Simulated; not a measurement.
Reactions of CH5FOSi2, SMILES `F[SiH]1C[SiH2]O1`.

Isolated molecules relaxed with PBE0-D4/def2-TZVP; ΔE leaves out vibrations. CCSD(T)/CBS adds triple-zeta CCSD(T) − MP2 to the extrapolated MP2 energy (def2 sets, frozen cores). This one scheme is used for every species, atoms too. DFT in def2-TZVPP. Open shells (•) are unrestricted, without spin–orbit coupling. Spin–orbit coupling would lower the free atoms: a little for C, F, O, Si. Each species was taken in one conformer, which may not be the lowest.

```
                                                                       reaction  HF/CBS(def2) (eV)  PBE0-D4 (eV)  PBE-D4 (eV)
                                     `F[SiH]1C[SiH2]O1` → `OC1(F)[SiH2][SiH2]1`               6.95          6.11         5.78
                               `F[SiH]1C[SiH2]O1` → C• + F• + 5 H• + O• + 2 Si•              30.26         39.97        40.51
                 `F[SiH]1C[SiH2]O1` + `ClCCl` → `C1[SiH2]O[SiH2]1` + `FC(Cl)Cl`               2.54          2.32         2.23
                            `F[SiH]1C[SiH2]O1` + H₂O → `O[SiH]1C[SiH2]O1` + H–F               0.52          0.41         0.41
                             `F[SiH]1C[SiH2]O1` + H₂ → `C1[SiH2]O[SiH2]1` + H–F               1.44          1.36         1.38
`F[SiH]1C[SiH2]O1` + `O[SiH]([SiH3])P` → `O[SiH]1C[SiH2]O1` + `F[SiH]([SiH3])P`               0.03          0.02         0.01
                                  `F[SiH]1C[SiH2]O1` → `F[Si@@H]1O[C@H]1[SiH3]`               3.35          3.16         2.96
                                        `F[SiH]1C[SiH2]O1` → `O=C[SiH2][SiH2]F`               3.61          3.63         3.38
                                       `F[SiH]1C[SiH2]O1` → `FC1O[SiH2][SiH2]1`               4.76          4.33         4.12
                                     `F[SiH]1C[SiH2]O1` → `FC1([SiH3])O[SiH2]1`               5.74          5.29         4.98
```

Task: Give the CCSD(T)/CBS values in the same order. (Estimate.)

Result: Computed: 6.55, 40.50, 2.48, 0.43, 1.42, 0.02, 3.22, 3.76, 4.65, 5.53 eV.

Largest T1 diagnostic: 0.015, for `FC1([SiH3])O[SiH2]1`.

Wall-clock times of runs on species here (2 to 11 atoms): PBE-D4/def2-TZVPP single point (15 runs), 0.1 to 16 s each; PBE0-D4/def2-TZVPP single point (15 runs), 0.05 to 12 s each; PBE0-D4/def2-TZVP relaxation (15 runs), 0.15 s to 3 min each; PBE0-D4/def2-TZVP vibrational analysis (9 runs), 0.15 s to 4.6 min each; CCSD(T)/def2-TZVPP single point (15 runs), 0.1 s to 7.1 min each. They ran on 2 to 4 threads of various Arm Neoverse processors (where recorded). Some hosts were shared, so the times are rough. The program was a development build.
